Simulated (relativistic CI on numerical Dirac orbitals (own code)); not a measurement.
# Radial parameters of Pa64+

These numbers are calculated, not measured: Dirac-Coulomb-Breit CI, separate exchange-only KLI orbitals for each configuration, a model potential for QED, unscaled Slater integrals (own radial code, finite nucleus).

Slater integrals F^k, G^k are unscaled and averaged over j, outside the closed core [Ne]; ζ comes from projecting the Hamiltonian with its Breit term on Σ l·s of the shell.

- 3s2 3p6 3d9: ζ(3d) = 579570 cm⁻¹; <r>(3d) = 0.1346, <r^2>(3d) = 0.02102 (bohr units).
- 3s2 3p5 3d10: ζ(3p) = 4.7308e+06 cm⁻¹; <r>(3p) = 0.1479, <r^2>(3p) = 0.02548 (bohr units).
- 3s2 3p6 3d8 4s: F^2(3d,3d) = 760880, F^4(3d,3d) = 491120, ζ(3d) = 586070, G^2(3d,4s) = 84623 cm⁻¹; <r>(3d) = 0.134, <r^2>(3d) = 0.02082, <r>(4s) = 0.2844, <r^2>(4s) = 0.0913 (bohr units).

Give the Racah parameters of the d shell in 3s2 3p6 3d8 4s.

B = F²/49 − 5F⁴/441 = 9960 cm⁻¹ and C = 35F⁴/441 = 38977 cm⁻¹.

Averages of the first 10 configurations, taken without configuration mixing, which lowers the lowest level and can move excited configurations by several eV; other configurations of the list can lie among them:

```
  Configuration  Parity  States  Average energy above the lowest level (eV)
    3s2 3p6 3d9    even      10                                        72.4
   3s2 3p5 3d10     odd       6                                       983.8
    3s 3p6 3d10    even       2                                      1908.8
 3s2 3p6 3d8 4s    even      90                                      2836.3
 3s2 3p6 3d8 4p     odd     270                                      3187.1
3s2 3p4 3d10 4s    even      30                                      4646.4
 3s2 3p6 3d8 4d    even     450                                      3531.4
 3s2 3p5 3d9 4s     odd     120                                      3736.0
3s2 3p4 3d10 4p     odd      90                                      4998.0
 3s2 3p6 3d8 4f     odd     630                                      3773.4
```

The run behind this took 0.9 s on one thread (processor not recorded).
